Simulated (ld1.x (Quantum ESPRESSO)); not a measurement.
**Fr: what ld1.x (Quantum ESPRESSO) 7.5 does with a changed input**

Command:

```bash
ld1.x < Fr.in > Fr.out
```

Input:

```
&input
   title='Fr', zed=87., rel=2, dft='PBESOL', iswitch=3,
   config='[Rn] 6d1 7s0 7p0', rel_dist='average',
   nld=5, rlderiv=4.60, eminld=-4.0, emaxld=5.0, deld=0.02
 /
 &inputp
   pseudotype=3, tm=.true., lloc=-1, rcloc=3.75,
   nlcc=.true., rcore=1.90,
   which_augfun='PSQ', rmatch_augfun_nc=.true.,
   file_pseudopw='Fr.UPF', file_wfcaegen='ae.wfc', file_wfcncgen='nc.wfc', file_beta='beta', file_chi='chi', file_wfcusgen='us.wfc'
 /
6
6S  1  0   2.00   0.30  2.65  3.15  0.0
7S  2  0   0.00   0.00  2.65  3.15  0.0
6P  2  1   6.00   0.00  3.25  3.95  0.0
7P  3  1   0.00   0.00  3.25  3.95  0.0
6D  3  2   1.00   0.00  3.20  4.25  0.0
6D  3  2   0.00   0.40  3.20  4.25  0.0
 &test
   configts(1)='6s2 6p6 6d1 7s0 7p0'
 /
```

This is an input that runs to its end, with one change: an energy typed for the occupied state 6S. The unchanged file is no sound one. The ghost test of this file was not conclusive. Its overlap operator is not positive definite in a basis up to 400 Ry (lowest eigenvalue s -1.26, p3/2 -0.97), so the file is unfit for use: the generalised eigenproblem breaks down once the basis is large enough, and its test numbers describe a broken file.

Problem. How does the run end?

Solution. The program refuses the input: "ld1_readin: unbound states must be empty".

```
Program LD1 v.7.5

 %%%%%%%%%%%%%%%%%%%%%%%%%%%%%%%%%%%%%%%%%%%%%%%%%%%%%%%%%%%%%%%%%%%%%%%%%%%%%%
     Error in routine ld1_readin (1):
     unbound states must be empty
 %%%%%%%%%%%%%%%%%%%%%%%%%%%%%%%%%%%%%%%%%%%%%%%%%%%%%%%%%%%%%%%%%%%%%%%%%%%%%%

     stopping ...
```
